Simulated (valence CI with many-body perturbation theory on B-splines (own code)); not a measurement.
# Rg104+: electric-dipole lines

Computed by relativistic CI+MBPT: five valence electrons over a frozen Dirac-Fock core [He], a basis of 11 s, 11 p, 10 d, 8 f, 5 g, 2 h functions for each j, with the one-electron correlation potential Σ1 (screened to all orders), the two-electron term Σ2, the three-electron term Σ3, Breit, model QED; selected single and double excitations, second order for the rest, scaled by the run's own slope (own B-spline code, finite nucleus).

No measured spectrum was set against this ion. As an estimate, large intervals hold to a few tenths of a per cent, small ones and those within an open d or f shell to about a per cent. Among the levels kept, up to 5000 cm⁻¹ of a level comes from second order outside the variational space, and about a tenth of that is noise between levels of different J, which matters for small intervals. The start configuration was taken from a lighter ion of the sequence.

Lines 201 to 250 of 600 in falling wavelength, among levels below 36641 eV, chosen from the strongest by gf and those to the six lowest levels. Wavelengths and rates use the calculated energies. Electric multipoles are in the length gauge, E1 and E2 with the static RPA response of the core. Weak lines are less certain than strong ones. Lines between different terms over intervals too small for the method are left out, as are lines whose strength nearly cancels.

Levels are named by their leading jj configuration (3d3/2^4 stands for four electrons in 3d with j = 3/2), which in mixed levels can hold well under half, so a name can repeat and another be missing. Letters in brackets count levels of one name in rising energy.

| λ vac (nm) | Upper | Lower | A (s⁻¹) | log gf | Branch % |
| --- | --- | --- | --- | --- | --- |
| 0.3862 | (2s^2 2p1/2 2p3/2 3d3/2) J=3/2 [b] | (2s^2 2p1/2 2p3/2 3p1/2) J=3/2 [b] | 4.96e+13 | -0.35 | 0.4 |
| 0.3837 | (2s^2 2p1/2 2p3/2 3d3/2) J=1/2 [b] | (2s^2 2p1/2 2p3/2 3p1/2) J=3/2 [b] | 5.68e+13 | -0.60 | 0.5 |
| 0.3803 | (2s 2p1/2^2 2p3/2 3p3/2) J=3/2 [a] | (2s 2p1/2^2 2p3/2 3s) J=3/2 [a] | 9.05e+13 | -0.11 | 9.4 |
| 0.3795 | (2s 2p1/2^2 2p3/2 3d3/2) J=5/2 [a] | (2s 2p1/2^2 2p3/2 3p1/2) J=3/2 [a] | 4.39e+13 | -0.24 | 4.0 |
| 0.3788 | (2s^2 2p1/2^2 3d3/2) J=3/2 | (2s^2 2p1/2^2 3p1/2) J=1/2 | 9.43e+13 | -0.09 | 6.5 |
| 0.3785 | (2s 2p1/2^2 2p3/2 3d3/2) J=5/2 [a] | (2s 2p1/2^2 2p3/2 3p1/2) J=5/2 | 5.04e+13 | -0.19 | 4.6 |
| 0.3785 | (2s 2p1/2^2 2p3/2 3p3/2) J=5/2 [b] | (2s 2p1/2^2 2p3/2 3s) J=3/2 [b] | 1.14e+14 | 0.17 | 5.7 |
| 0.3785 | (2s 2p1/2^2 2p3/2 3d3/2) J=5/2 [b] | (2s 2p1/2^2 2p3/2 3p1/2) J=3/2 [b] | 9.11e+13 | 0.07 | 5.9 |
| 0.3785 | (2s 2p1/2^2 2p3/2 3d3/2) J=3/2 [b] | (2s 2p1/2^2 2p3/2 3p1/2) J=3/2 [b] | 4.13e+13 | -0.45 | 1.6 |
| 0.3784 | (2s 2p1/2^2 2p3/2 3d3/2) J=3/2 [b] | (2s 2p1/2^2 2p3/2 3p1/2) J=1/2 | 5.23e+13 | -0.35 | 2.0 |
| 0.3780 | (2s 2p1/2^2 2p3/2 3d3/2) J=3/2 [a] | (2s 2p1/2^2 2p3/2 3p1/2) J=3/2 [a] | 7.57e+13 | -0.19 | 3.8 |
| 0.3778 | (2s^2 2p1/2 2p3/2 3p3/2) J=1/2 [a] | (2s^2 2p1/2 2p3/2 3s) J=3/2 [b] | 3.30e+13 | -0.85 | 20.6 |
| 0.3776 | (2s 2p1/2^2 2p3/2 3d3/2) J=7/2 | (2s 2p1/2^2 2p3/2 3p1/2) J=5/2 | 9.49e+13 | 0.21 | 15.2 |
| 0.3776 | (2s^2 2p1/2 2p3/2 3p3/2) J=3/2 [a] | (2s^2 2p1/2 2p3/2 3s) J=3/2 [b] | 7.91e+13 | -0.17 | 48.6 |
| 0.3772 | (2s^2 2p1/2 2p3/2 3d3/2) J=5/2 [a] | (2s^2 2p1/2 2p3/2 3p1/2) J=5/2 | 2.60e+13 | -0.48 | 2.6 |
| 0.3772 | (2s^2 2p1/2 2p3/2 3d5/2) J=3/2 [b] | (2s^2 2p1/2^2 4f5/2) J=5/2 | 2.28e+12 | -1.71 | 0.0 |
| 0.3770 | (2s 2p1/2^2 2p3/2 3d3/2) J=3/2 [a] | (2s 2p1/2^2 2p3/2 3p1/2) J=5/2 | 1.96e+13 | -0.78 | 1.0 |
| 0.3768 | (2s^2 2p1/2 2p3/2 3p3/2) J=1/2 [a] | (2s^2 2p1/2 2p3/2 3s) J=1/2 | 7.88e+13 | -0.47 | 49.0 |
| 0.3767 | (2s 2p1/2^2 2p3/2 3p3/2) J=5/2 [a] | (2s 2p1/2^2 2p3/2 3s) J=3/2 [a] | 4.84e+13 | -0.21 | 5.4 |
| 0.3767 | (2s^2 2p1/2 2p3/2 3d3/2) J=5/2 [a] | (2s^2 2p1/2 2p3/2 3p1/2) J=3/2 [a] | 6.91e+13 | -0.05 | 6.8 |
| 0.3766 | (2s^2 2p1/2 2p3/2 3p3/2) J=3/2 [a] | (2s^2 2p1/2 2p3/2 3s) J=1/2 | 2.52e+13 | -0.67 | 15.5 |
| 0.3765 | (2s^2 2p1/2^2 5p3/2) J=3/2 | (2s^2 2p1/2^2 4d5/2) J=5/2 | 3.73e+13 | -0.50 | 18.9 |
| 0.3764 | (2s^2 2p1/2 2p3/2 3p3/2) J=5/2 [a] | (2s^2 2p1/2 2p3/2 3s) J=5/2 | 5.89e+12 | -1.12 | 3.7 |
| 0.3762 | (2s 2p1/2^2 2p3/2 3d3/2) J=1/2 [a] | (2s 2p1/2^2 2p3/2 3p1/2) J=3/2 [a] | 9.69e+13 | -0.39 | 9.4 |
| 0.3761 | (2s^2 2p1/2 2p3/2 3d3/2) J=3/2 [a] | (2s^2 2p1/2 2p3/2 3p1/2) J=3/2 [a] | 3.25e+13 | -0.56 | 0.9 |
| 0.3759 | (2s 2p1/2^2 2p3/2 3d3/2) J=1/2 [b] | (2s 2p1/2^2 2p3/2 3p1/2) J=3/2 [b] | 1.08e+13 | -1.34 | 0.4 |
| 0.3759 | (2s^2 2p1/2 2p3/2 3d3/2) J=3/2 [a] | (2s^2 2p1/2 2p3/2 3p1/2) J=1/2 | 5.34e+13 | -0.34 | 1.4 |
| 0.3758 | (2s 2p1/2^2 2p3/2 3d3/2) J=1/2 [b] | (2s 2p1/2^2 2p3/2 3p1/2) J=1/2 | 8.52e+13 | -0.44 | 3.1 |
| 0.3758 | (2s^2 2p1/2 2p3/2 3p3/2) J=7/2 | (2s^2 2p1/2 2p3/2 3s) J=5/2 | 1.31e+14 | 0.35 | 80.9 |
| 0.3757 | (2s^2 2p1/2 2p3/2 3d3/2) J=7/2 | (2s^2 2p1/2 2p3/2 3p1/2) J=5/2 | 9.60e+13 | 0.21 | 19.0 |
| 0.3757 | (2s^2 2p1/2^2 5d3/2) J=3/2 | (2s^2 2p1/2^2 4f5/2) J=5/2 | 9.55e+12 | -1.09 | 0.4 |
| 0.3757 | (2s^2 2p1/2 2p3/2 3p3/2) J=3/2 [a] | (2s^2 2p1/2 2p3/2 3s) J=5/2 | 1.74e+13 | -0.83 | 10.7 |
| 0.3754 | (2s 2p1/2^2 2p3/2 3p3/2) J=7/2 | (2s 2p1/2^2 2p3/2 3s) J=5/2 | 1.32e+14 | 0.35 | 88.5 |
| 0.3753 | (2s^2 2p1/2 2p3/2 3p3/2) J=5/2 [a] | (2s^2 2p1/2 2p3/2 3s) J=3/2 [a] | 1.27e+14 | 0.21 | 79.6 |
| 0.3752 | (2s 2p1/2^2 2p3/2 3p3/2) J=1/2 [a] | (2s 2p1/2^2 2p3/2 3s) J=3/2 [a] | 9.61e+13 | -0.39 | 6.1 |
| 0.3749 | (2s 2p1/2^2 2p3/2 3p3/2) J=3/2 [b] | (2s 2p1/2^2 2p3/2 3s) J=3/2 [b] | 5.57e+13 | -0.33 | 2.7 |
| 0.3748 | (2s^2 2p1/2 2p3/2 3p3/2) J=1/2 [a] | (2s^2 2p1/2 2p3/2 3s) J=3/2 [a] | 1.89e+13 | -1.10 | 11.8 |
| 0.3746 | (2s^2 2p1/2 2p3/2 3p3/2) J=3/2 [a] | (2s^2 2p1/2 2p3/2 3s) J=3/2 [a] | 8.43e+12 | -1.15 | 5.2 |
| 0.3742 | (2s^2 2p1/2 2p3/2 3d3/2) J=1/2 [a] | (2s^2 2p1/2 2p3/2 3p1/2) J=3/2 [a] | 5.72e+12 | -1.62 | 0.2 |
| 0.3739 | (2s^2 2p1/2 2p3/2 3d3/2) J=1/2 [a] | (2s^2 2p1/2 2p3/2 3p1/2) J=1/2 | 8.63e+13 | -0.44 | 3.1 |
| 0.3739 | (2s 2p1/2^2 2p3/2 3p3/2) J=1/2 [b] | (2s 2p1/2^2 2p3/2 3s) J=3/2 [b] | 6.39e+12 | -1.57 | 0.5 |
| 0.3736 | (2s^2 2p1/2^2 5d5/2) J=5/2 | (2s^2 2p1/2^2 4f7/2) J=7/2 | 8.35e+12 | -0.98 | 0.4 |
| 0.3735 | (2s^2 2p1/2 2p3/2 3d3/2) J=5/2 [b] | (2s^2 2p1/2 2p3/2 3p1/2) J=5/2 | 2.56e+13 | -0.49 | 0.2 |
| 0.3734 | (2s^2 2p1/2^2 3p3/2) J=3/2 | (2s^2 2p1/2^2 3s) J=1/2 | 1.35e+14 | 0.05 | 88.4 |
| 0.3730 | (2s^2 2p1/2 2p3/2 3d3/2) J=5/2 [b] | (2s^2 2p1/2 2p3/2 3p1/2) J=3/2 [a] | 1.02e+13 | -0.89 | 0.1 |
| 0.3728 | (2s^2 2p1/2 2p3/2 3d3/2) J=3/2 [b] | (2s^2 2p1/2 2p3/2 3p1/2) J=5/2 | 2.02e+13 | -0.77 | 0.2 |
| 0.3727 | (2s 2p1/2^2 2p3/2 3p3/2) J=3/2 [a] | (2s 2p1/2^2 2p3/2 3s) J=5/2 | 2.67e+13 | -0.65 | 2.8 |
| 0.3723 | (2s^2 2p1/2 2p3/2 3d3/2) J=3/2 [b] | (2s^2 2p1/2 2p3/2 3p1/2) J=3/2 [a] | 2.18e+13 | -0.74 | 0.2 |
| 0.3719 | (2s 2p1/2^2 2p3/2 3p3/2) J=3/2 [b] | (2s 2p1/2^2 2p3/2 3s) J=1/2 | 6.96e+13 | -0.24 | 3.3 |
| 0.3718 | (2s^2 2p1/2 2p3/2 3p3/2) J=3/2 [b] | (2s^2 2p1/2 2p3/2 3s) J=3/2 [b] | 2.43e+13 | -0.70 | 15.4 |

The run behind this took 84 s on one thread of Arm Neoverse V1. The host was shared, so the time is rough.
